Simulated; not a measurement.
Mo(OMe)5 (C5H15MoO5), relaxed as a doublet with UKS r2SCAN-D4/def2-SVP, starting from the GFN2-xTB geometry. Force threshold 0.03 eV/Å.

In the def2 sets Mo takes a core potential; there is no spin–orbit coupling. The relaxation made no stability test and no search for a lower SCF solution. No other spin state of charge 0 was run.

Start:

```xyz
26

Mo   -0.033    0.175   -0.039
O    -0.025   -0.495   -1.850
C    -0.275   -1.768   -2.335
H    -0.192   -2.510   -1.526
H     0.443   -2.021   -3.129
H    -1.288   -1.822   -2.763
O     0.111    0.869    1.754
C     0.428    2.186    2.043
H     1.475    2.393    1.761
H     0.317    2.377    3.119
H    -0.231    2.886    1.495
O     0.120   -1.627    0.597
C     0.238   -2.046    1.928
H     0.268   -1.180    2.602
H     1.160   -2.631    2.040
H    -0.620   -2.681    2.185
O    -1.736    0.550   -0.110
C    -3.057    0.825   -0.404
H    -3.330    1.829   -0.048
H    -3.705    0.086    0.087
H    -3.217    0.776   -1.492
O     1.642    0.692   -0.294
C     2.671    0.772   -1.219
H     3.545    0.222   -0.846
H     2.957    1.820   -1.389
H     2.332    0.325   -2.168
```

| step | energy (eV) | largest force component (eV/Å) | SCF passes |
| --- | --- | --- | --- |
| 1 | -17503.8565 | 3.735 | 26 |
| 2 | -17504.3693 | 0.987 | 30 |
| 3 | -17504.5101 | 0.264 | 33 |
| 4 | -17504.5733 | 0.603 | 31 |
| 5 | -17504.6231 | 0.425 | 30 |
| 6 | -17504.6697 | 0.448 | 28 |
| 7 | -17504.7081 | 0.441 | 29 |
| 8 | -17504.7306 | 0.440 | 29 |
| 9 (rejected) | -17504.7172 | 0.565 | 30 |
| 10 | -17504.7438 | 0.100 | 24 |
| 11 | -17504.7447 | 0.076 | 29 |
| 12 | -17504.7482 | 0.025 | 25 |
| 13 | -17504.7492 | 0.039 | 24 |
| 14 | -17504.7499 | 0.118 | 23 |
| 15 | -17504.7504 | 0.050 | 19 |
| 16 (rejected) | -17504.7504 | 0.035 | 26 |
| 17 | -17504.7506 | 0.007 | 23 |

Force components are those of the run's own axes.

End:

| atom | x (Å) | y (Å) | z (Å) |
| --- | --- | --- | --- |
| Mo1 | -0.112 | 0.097 | 0.198 |
| O2 | -0.140 | -0.640 | -1.598 |
| C3 | -0.398 | -1.935 | -2.063 |
| H4 | -0.182 | -2.688 | -1.283 |
| H5 | 0.217 | -2.150 | -2.956 |
| H6 | -1.461 | -2.041 | -2.356 |
| O7 | 0.158 | 0.728 | 1.996 |
| C8 | 0.650 | 1.962 | 2.434 |
| H9 | 1.466 | 2.316 | 1.775 |
| H10 | 1.032 | 1.876 | 3.467 |
| H11 | -0.152 | 2.725 | 2.429 |
| O12 | 0.066 | -1.678 | 0.817 |
| C13 | 0.322 | -2.176 | 2.115 |
| H14 | 0.372 | -1.362 | 2.855 |
| H15 | 1.278 | -2.727 | 2.111 |
| H16 | -0.483 | -2.879 | 2.394 |
| O17 | -1.819 | 0.812 | 0.015 |
| C18 | -2.694 | 0.975 | -1.076 |
| H19 | -2.906 | 2.047 | -1.221 |
| H20 | -3.643 | 0.454 | -0.865 |
| H21 | -2.244 | 0.565 | -1.998 |
| O22 | 1.429 | 1.073 | -0.286 |
| C23 | 2.159 | 1.141 | -1.490 |
| H24 | 3.181 | 0.759 | -1.320 |
| H25 | 2.232 | 2.195 | -1.809 |
| H26 | 1.674 | 0.551 | -2.285 |

By distances, no bond broke or formed. The bond that changes most is Mo1–O22, from 1.77 to 1.89 Å (atoms count from 1).

The force fell under the threshold at step 12, but the optimiser went on and released 0.002 eV more. No frequencies were taken in this run, so the end may be a saddle point.

It took 4 min on 4 threads of Arm Neoverse V1 on a shared host.
